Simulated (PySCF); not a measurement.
**Correlation energy of Li⁻ (lithium, charge -1)**

[He] 2s2, closed-shell 1S. Calculation: PySCF 2.14, in dyall-acv3z (15s9p3d, 57 functions); the non-relativistic Hamiltonian (point nucleus). Frozen: 1s2; 2 electrons correlated; the 9 highest virtual orbitals of each spin left out.

With two correlated electrons CCSD is exact within the correlated space (frozen core and kept virtual orbitals).

```csv
level,correlation energy (mhartree)
CCSD,-27.15
```

Diagnostics: T1 = 0.056, D1 = 0.0796, largest double amplitude 0.105.

T1 exceeds 0.03, a sign that the reference determinant is poor.

Cost of the coupled-cluster step: about 0.5 core-seconds, for 2 correlated electrons.
